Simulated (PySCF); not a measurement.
Computed magnetic data of one metal complex (SC-NEVPT2 in the d shell, PySCF, with spin-orbit coupling):

| T / K | χT / cm³ K mol⁻¹ | μeff / μB |
| --- | --- | --- |
| 2 | 0.351 | 1.68 |
| 5 | 0.352 | 1.68 |
| 10 | 0.352 | 1.68 |
| 20 | 0.353 | 1.68 |
| 30 | 0.355 | 1.68 |
| 50 | 0.357 | 1.69 |
| 75 | 0.360 | 1.70 |
| 100 | 0.363 | 1.70 |
| 150 | 0.369 | 1.72 |
| 200 | 0.376 | 1.73 |
| 250 | 0.382 | 1.75 |
| 300 | 0.388 | 1.76 |

Powder magnetisation at 2 K: 0.16 μB at 0.5 T, 0.30 μB at 1 T, 0.55 μB at 2 T, 0.73 μB at 3 T, 0.90 μB at 5 T, 0.95 μB at 7 T.

Problem. Which of these complexes, all computed at model or optimised geometries, gave the data?
A. [Ti(CN)5]2- (d1, trigonal bipyramidal)
B. [MoF6]- (d1, octahedral)
C. [Rh(NCH)4]2+ (d7, square planar)
D. [TiCl4]- (d1, tetrahedral)

Solution. D. [TiCl4]- (d1, tetrahedral) has NEVPT2: 2S+1 = 2, 1.76 μB at 300 K, 1.68 μB at 10 K, 0.95 μB at 7 T. The others: [Rh(NCH)4]2+ (d7, square planar) has NEVPT2: 2S+1 = 2, 2.34 μB at 300 K, 2.24 μB at 10 K, 1.28 μB at 7 T; [Ti(CN)5]2- (d1, trigonal bipyramidal) has NEVPT2: 2S+1 = 2, 1.81 μB at 300 K, 1.59 μB at 10 K, 0.89 μB at 7 T; [MoF6]- (d1, octahedral) has NEVPT2: 2S+1 = 2, 1.11 μB at 300 K, 0.77 μB at 10 K, 0.34 μB at 7 T.

The d shell alone is too small an active space for [Rh(NCH)4]2+ (an active orbital has only 0.62 squared overlap with the free ion's shell): its levels, fitted parameters, g values and moments show what this model gives and aren't sound predictions.

The d shell alone is too small an active space for [MoF6]- (an active orbital has only 0.62 squared overlap with the free ion's shell): its levels, fitted parameters, g values and moments show what this model gives and aren't sound predictions.

On [TiCl4]-: The ground state is orbitally degenerate in this regular structure, which would distort (Jahn–Teller), so its moment is that of the undistorted model.

Timing: 4 timed runs behind this (inputs of 5 to 13 atoms) took 16 to 37 s of wall time each, on one thread of Arm Neoverse V1 or Intel Xeon Platinum 8259CL. The hosts were shared with other jobs, which can slow a run.
